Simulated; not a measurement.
Input:

Input:
```yaml
crystal:
  periodic: [false, false, false]
  atoms:
    - {symbol: Al, position_ang: [-0.00000000, -0.00000000, -1.22411171]}
    - {symbol: Cl, position_ang: [0.00000000, 0.00000000, 0.93608542]}
basis:
  gaussian:
    orbitals: def2-TZVP
magnetization: {spin_polarized: false}
correlation: {method: mp2, electrons: outside_noble_gas}
relax: {f_tol: 0.003, max_steps: 100}
```

**Question.** Predict the final energy.

**Answer.** -701.73606 Eh (MP2/def2-TZVP). The basis has 74 functions.
